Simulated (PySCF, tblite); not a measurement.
Isomers of C5H2Cl2OS. Calculated harmonic vibrations of the isolated species, GFN2-xTB (tblite), most abundant isotopes, no scaling. This tight-binding method is rough: wavenumbers can miss measured ones by several per cent, in bad cases by 10 to 20. One conformer each.

Electronic energies: PBE0/pcSseg-1 single points on the GFN2-xTB geometries (PySCF, gas phase).

| SMILES | electronic energy, lowest = 0 (kJ/mol) |
| --- | --- |
| O=C(Cl)c1sccc1Cl | 10.2 |
| O=C(Cl)c1cc(Cl)cs1 | 0.0 |
| O=C(Cl)c1ccc(Cl)s1 | 4.7 |

Problem. How do GFN2-xTB zero-point energies change the relative energies?

Solution. 
```csv
SMILES,ZPE (kJ/mol),of it from modes above 1550 cm⁻¹,electronic (kJ/mol),"with ZPE, lowest = 0 (kJ/mol)",lowest mode (cm⁻¹),rings
O=C(Cl)c1cc(Cl)cs1,146.0,48.5,0.0,0.0,49,1
O=C(Cl)c1ccc(Cl)s1,146.2,48.4,4.7,5.0,50,1
O=C(Cl)c1sccc1Cl,146.4,48.5,10.2,10.6,49,1
```

The zero-point energies span 0.4 kJ/mol, from `O=C(Cl)c1cc(Cl)cs1` to `O=C(Cl)c1sccc1Cl`. The order is unchanged.

Problem. And how do the electronic energies of GFN2-xTB itself compare?

Solution. `O=C(Cl)c1cc(Cl)cs1` 2.5; `O=C(Cl)c1ccc(Cl)s1` 8.5; `O=C(Cl)c1sccc1Cl` 0.0 kJ/mol, lowest = 0. Against the energies above, taken from the same isomer `O=C(Cl)c1cc(Cl)cs1`, the largest difference is 12.7 kJ/mol.

Problem. What do entropy and thermal enthalpy add at 298.15 K and 1 bar (rigid rotor, harmonic oscillator, one conformer each)?

Solution. 
| SMILES | point group | symmetry number | S (J/(mol K)) | H − H(0) (kJ/mol) | ZPE + H − H(0) − TS (kJ/mol) |
| --- | --- | --- | --- | --- | --- |
| O=C(Cl)c1cc(Cl)cs1 | Cs | 1 | 396.4 | 25.04 | 52.9 |
| O=C(Cl)c1ccc(Cl)s1 | Cs | 1 | 396.5 | 25.11 | 53.1 |
| O=C(Cl)c1sccc1Cl | Cs | 1 | 394.5 | 24.98 | 53.8 |

Wall time of the runs with 11 atoms in the input, where recorded: PBE0/pcSseg-1 NMR shielding in PySCF (3 runs), 24 to 65 s each. They ran on one thread of Arm Neoverse V1 (where recorded). Some hosts were shared, so the times are rough.
